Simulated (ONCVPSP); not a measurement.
## Hardness and transferability of assorted potentials

Generated with ld1.x 7.5 (TM, RRKJ, ultrasoft, PAW), atompaw 4.2 or ONCVPSP 4.0.1. The cutoff is in Ry: for ld1.x and atompaw files where the sum of valence levels is converged to 10 mRy in a Bessel basis, for ONCV files where the hardest occupied wave has 1 mHa per electron of residual kinetic energy. The error is the largest all-electron minus pseudo excitation energy over each file’s own four to seven test configurations (ionisations up to +4, promotions, holes and added fractions of an electron), all of which were solved. The labels leave out finer settings (local radius, basis sizes, second energies), which also bear on the numbers. Spin-polarised tests are not counted. The rows are a selection from randomly drawn settings: files with unsolved tests, undetermined cutoffs or missed reference levels are left out.

A true bound ghost makes a file unfit for plane-wave use even where its test errors are small: the radial tests pick states by their node count and pass the ghost by.

```csv
element,potential,cutoff (Ry),largest error (meV),bound ghosts
N,"ONCV, PBEsol, scalar-relativistic, rc 1.10/1.90 (sp), local s, core correction yes, reference 2s1 2p4, qcut 9.9/8.9, projectors 0/2",61,+397,none
Te,"ONCV, LDA (Perdew-Wang 92), fully relativistic, rc 1.75/2.35/1.10 (spd), local smoothed, core correction no, reference 4d10 5s1 5p5, qcut 2.9/4.2/13.3, projectors 2/2/2",110,-170,"s, p3/2, p1/2"
Ho,"ONCV, Wu-Cohen, scalar-relativistic, rc 2.25/2.20/3.65 (spd), local smoothed, core correction yes, reference 5s2 5p6 5d1 6s1 6p1, qcut 6.7/5.4/4, projectors 2/3/2",25,+15,none
Th,"ONCV, LDA (Perdew-Wang 92), fully relativistic, rc 2.85/3.15/3.70/3.80 (spdf), local smoothed, core correction no, reference 6s2 6p6 6d2 7s2, qcut 3.2/4.7/4.2/3.4, projectors 2/2/1/2",11,+931,none
Fm,"ONCV, LDA (Perdew-Zunger), scalar-relativistic, rc 2.25/2.60/2.00/0.95 (spdf), local smoothed, core correction yes, reference 5f12 6s2 6p6 7s2, qcut 6.4/4.7/4/10.8, projectors 2/1/2/2",691,+100,"s, p, d"
```

Question: Fill in the row for Ba: ONCV, PBEsol, fully relativistic, rc 2.85/2.20/2.60 (spd), local smoothed, core correction yes, reference 5s2 5p6 6s1.5, qcut 5.2/3.2/4, projectors 2/2/3.

Answer: cutoff 15 Ry, largest error -3.9 meV, bound ghosts: none.

Question: Fill in the row for Ra: ONCV, PBEsol, scalar-relativistic, rc 2.70/2.35/2.55 (spd), local smoothed, core correction yes, reference 6s2 6p6 7s1, qcut 3.4/3.4/3.3, projectors 2/3/1.

Answer: cutoff 24 Ry, largest error -26 meV, bound ghosts: none.

Run times: 7 timed runs behind this took 1.6 to 11 s of wall time each (median 7.6 s), on one thread (processor not recorded).
